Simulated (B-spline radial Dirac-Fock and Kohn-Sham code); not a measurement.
The Nb-like isoelectronic sequence (41 electrons), Z = 97 to 110

Calculated with a B-spline atomic structure program, using ΔSCF Dirac-Fock with Breit, self-energy and vacuum polarisation, finite nucleus, configuration average. Binding energies in eV, tabulated ground configurations ([Kr] 4d5 throughout). The model has no electron correlation.

```csv
ion,3s,3p1/2,3p3/2,3d3/2,outermost level,NIST ionisation energy
Bk⁵⁶⁺,9548.4,9152.5,7956.1,7355.4,3503.0 (4d),3469 ± 5
Cf⁵⁷⁺,9853.3,9450.1,8186.0,7576.4,3616.3 (4d),3581 ± 6
Es⁵⁸⁺,10165.3,9754.8,8419.4,7800.9,3731.5 (4d),3694 ± 6
Fm⁵⁹⁺,10484.3,10066.5,8656.2,8028.7,3848.4 (4d),3810 ± 7
Md⁶⁰⁺,?,?,?,?,?,?
No⁶¹⁺,11144.8,10712.2,9140.4,8494.8,4087.8 (4d),4045 ± 12
Lr⁶²⁺,11486.3,11046.6,9387.8,8733.0,4210.2 (4d),4165 ± 15
Rf⁶³⁺,11836.1,11389.0,9638.6,8974.7,4334.4 (4d),4287 ± 19
Db⁶⁴⁺,12194.0,11739.8,9893.0,9219.8,4460.4 (4d),4411 ± 24
Sg⁶⁵⁺,12560.3,12099.0,10151.0,9468.5,4588.3 (4d),4540 ± 30
Bh⁶⁶⁺,12935.4,12467.1,10412.5,9720.7,4718.0 (4d),4660 ± 40
Hs⁶⁷⁺,13319.6,12844.4,10677.6,9976.3,4849.6 (4d),4790 ± 40
Mt⁶⁸⁺,13712.4,13231.1,10946.2,10235.6,4983.0 (4d),4920 ± 50
Ds⁶⁹⁺,14115.0,13627.7,11218.5,10498.3,5118.3 (4d),5060 ± 50
```

Task: Fill in the row of Md⁶⁰⁺.

Result: 3s 10810.8, 3p1/2 10385.6, 3p3/2 8896.6, 3d3/2 8260.0, outermost 3967.2 (4d), NIST 3926 ± 10 eV.

NIST's values are for the lowest levels; a dash marks a value that is missing or belongs to another shell. Their kind here: theoretical. Where a p, d or f shell is open in either ion the computed value averages over both j values and all terms, while the table refers to the lowest levels; that difference holds spin-orbit splitting (largest in heavy or highly charged ions), term energies where several electrons share open shells, and correlation, and it can reach 10 % or more.
